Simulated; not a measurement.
C₄H₁₀BrGa⁺, that is GaEt2Br with one electron fewer. Charge 1, multiplicity 2. Geometry r2SCAN-D4/def2-SVP; atoms count from 1.

```csv
atom,x (Å),y (Å),z (Å)
Ga1,0.536,-0.188,0.020
C2,-0.683,0.135,1.650
C3,-0.026,-0.416,2.881
H4,-1.620,-0.354,1.341
H5,-0.790,1.232,1.611
H6,-0.716,-0.210,3.729
H7,0.116,-1.506,2.857
H8,0.927,0.074,3.128
C9,-0.499,0.316,-1.689
C10,0.424,0.249,-2.870
H11,-0.889,1.316,-1.436
H12,-1.311,-0.430,-1.669
H13,-0.181,0.522,-3.762
H14,1.252,0.971,-2.825
H15,0.823,-0.758,-3.060
Br16,2.636,-0.954,0.094
```

(1) Estimate the Mulliken populations from the PBE0/def2-TZVP orbitals of the program.

(2) Where does the spin sit?

(3) And the Mayer bond orders between heavy atoms (over 0.3)?

Answers

(1) 
| atom | charge (e) | spin (α − β) |
| --- | --- | --- |
| Ga1 | 0.48 | 0.09 |
| C2 | -0.27 | 0.36 |
| C3 | -0.36 | 0.02 |
| H4 | 0.19 | 0.00 |
| H5 | 0.20 | 0.00 |
| H6 | 0.20 | 0.06 |
| H7 | 0.17 | 0.00 |
| H8 | 0.17 | 0.00 |
| C9 | -0.27 | 0.36 |
| C10 | -0.36 | 0.02 |
| H11 | 0.19 | 0.00 |
| H12 | 0.20 | 0.00 |
| H13 | 0.20 | 0.06 |
| H14 | 0.17 | 0.00 |
| H15 | 0.17 | 0.00 |
| Br16 | -0.08 | 0.04 |
Mulliken values depend strongly on the basis.

(2) Summed by element: Ga 0.09, C 0.75, H 0.13, Br 0.04, of 1 unpaired in all. Largest on single atoms: C2 0.36, C9 0.36, Ga1 0.09.

(3) Ga1–C2 0.77 (2.06 Å); Ga1–C9 0.77 (2.06 Å); Ga1–Br16 1.27 (2.24 Å); C2–C3 1.05 (1.50 Å); C9–C10 1.05 (1.50 Å).
